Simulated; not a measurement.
Values are calculated unless marked as measured or tabulated.
Species: Pb. Configuration: [Hg] 6p2 (the NIST ground configuration). Code: a radial shooting solver on a logarithmic mesh with Libxc functionals. Model: scalar-relativistic Kohn-Sham, MS2 meta-GGA, spin-polarised, spherical densities, finite nucleus; open shells are filled with parallel spins first (spin-orbit coupling, left out, can overturn this in heavy ions); meta-GGA in the generalised Kohn-Sham scheme; Fermi nuclear charge, rms radius 5.5012 fm.

Normalised radial functions P(r) = r R(r), r in bohr:

r           5p up    5d up
0.002498   0.0129   0.0001
0.003413   0.0213   0.0003
0.004662   0.0350   0.0007
0.00637    0.0565   0.0015
0.008702   0.0894   0.0034
0.01189    0.1364   0.0077
0.01624    0.1978   0.0167
0.02219    0.2652   0.0351
0.03031    0.3138   0.0697
0.04141    0.2975   0.1285
0.05657    0.1622   0.2127
0.07729   -0.1028   0.3012
0.1056    -0.3800   0.3320
0.1442    -0.4136   0.2151
0.1971    -0.0253  -0.0819
0.2692     0.5229  -0.4097
0.3678     0.5863  -0.4627
0.5025    -0.0996  -0.0744
0.6865    -0.9454   0.5376
0.9378    -1.1871   0.9425
1.281     -0.7994   0.9181
1.75      -0.3213   0.6202
2.391     -0.0756   0.3056
3.267     -0.0094   0.1077
4.463     -0.0005   0.0249
6.097     0.0000   0.0032
8.329     0.0000   0.0002
11.38     0.0000   0.0000

5p up: eigenvalue -86.301 eV, 3 radial nodes at r = 0.0694, 0.200, 0.486 bohr, <r> = 0.978 bohr, 90 % of the charge inside 1.41 bohr. 5d up: eigenvalue -21.271 eV, 2 radial nodes at r = 0.183, 0.523 bohr, <r> = 1.31 bohr, 90 % of the charge inside 1.99 bohr.

The run behind this needed 0.36 s (wall time) on one thread (processor not recorded).
